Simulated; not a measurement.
The seaborgium ion Sg3+, configuration [Rn] 5f14 6d3 (the NIST ground configuration).

Calculated with a radial shooting solver on a logarithmic mesh with Libxc functionals: scalar-relativistic Kohn-Sham, PW91, spin-polarised, spherical densities, finite nucleus; open shells are filled with parallel spins first (spin-orbit coupling, left out, can overturn this in heavy ions); Fermi nuclear charge, rms radius 5.97 fm (estimated from 0.836 A^(1/3) + 0.57 fm).

Energy parts (Ry):
| part | energy |
|---|---|
| total | -80910.7479 |
| kinetic | 102500.4020 |
| electron-nucleus | -211315.7210 |
| Hartree | 29136.9636 |
| exchange-correlation | -1232.3925 |

Orbitals (lengths in bohr, moments of r in powers of bohr; r(90%) holds 90 % of the orbital's charge):
| orbital | occ. | eigenvalue (Ry) | <r^4> | r(90%) | <r^2> |
|---|---|---|---|---|---|
| 1s up | 1 | -12181.61 | 8.797e-08 | 0.0205 | 0.0001702 |
| 1s down | 1 | -12181.62 | 8.797e-08 | 0.0205 | 0.0001702 |
| 2s up | 1 | -2416.276 | 0.00001112 | 0.0718 | 0.002492 |
| 2s down | 1 | -2416.271 | 0.00001112 | 0.0718 | 0.002492 |
| 2p up | 3 | -1883.993 | 0.00001216 | 0.0734 | 0.002455 |
| 2p down | 3 | -1883.989 | 0.00001216 | 0.0734 | 0.002455 |
| 3s up | 1 | -638.4690 | 0.0003926 | 0.174 | 0.01609 |
| 3s down | 1 | -638.4676 | 0.0003926 | 0.174 | 0.01609 |
| 3p up | 3 | -495.1366 | 0.0005379 | 0.189 | 0.01853 |
| 3p down | 3 | -495.1351 | 0.0005379 | 0.189 | 0.01853 |
| 3d up | 5 | -397.5088 | 0.0004270 | 0.179 | 0.01569 |
| 3d down | 5 | -397.5054 | 0.0004270 | 0.179 | 0.01569 |
| 4s up | 1 | -177.6020 | 0.007439 | 0.362 | 0.07227 |
| 4s down | 1 | -177.5979 | 0.007439 | 0.362 | 0.07227 |
| 4p up | 3 | -131.0927 | 0.01138 | 0.403 | 0.08872 |
| 4p down | 3 | -131.0889 | 0.01138 | 0.403 | 0.08872 |
| 4d up | 5 | -93.89000 | 0.01387 | 0.425 | 0.09568 |
| 4d down | 5 | -93.88551 | 0.01387 | 0.425 | 0.09568 |
| 4f up | 7 | -57.76771 | 0.01322 | 0.421 | 0.08818 |
| 4f down | 7 | -57.76355 | 0.01322 | 0.421 | 0.08818 |
| 5s up | 1 | -44.61115 | 0.1137 | 0.712 | 0.2861 |
| 5s down | 1 | -44.60098 | 0.1138 | 0.712 | 0.2861 |
| 5p up | 3 | -29.40959 | 0.2005 | 0.821 | 0.3766 |
| 5p down | 3 | -29.40104 | 0.2005 | 0.821 | 0.3766 |
| 5d up | 5 | -16.26791 | 0.3661 | 0.957 | 0.4964 |
| 5d down | 5 | -16.25950 | 0.3649 | 0.956 | 0.4960 |
| 5f up | 7 | -4.25226 | 1.439 | 1.34 | 0.8828 |
| 5f down | 7 | -4.22397 | 1.373 | 1.32 | 0.8675 |
| 6s up | 1 | -8.73596 | 2.423 | 1.53 | 1.305 |
| 6s down | 1 | -8.67939 | 2.366 | 1.52 | 1.291 |
| 6p up | 3 | -5.04976 | 6.344 | 1.95 | 2.079 |
| 6p down | 3 | -4.93591 | 6.154 | 1.94 | 2.046 |
| 6d up | 3 | -2.21364 | 30.95 | 2.92 | 4.419 |
| 6d down | 0 | -2.05340 | 31.56 | 2.94 | 4.455 |

The highest occupied level is 6d up at -30.118 eV. The electron density at the nucleus is 2.341e+07 e/bohr^3 (large components only). The spin density at the nucleus is -95.09 e/bohr^3 (1s -0.32, 2s -4.62, 3s 1.72, 4s 2.58, 5s 0.96, 6s -95.42). The density falls to 0.001 e/bohr^3 at r = 3.62 bohr. Spin moment in Bohr magnetons: 3.

Run time: the run behind this took 0.3 s on one thread (processor not recorded).
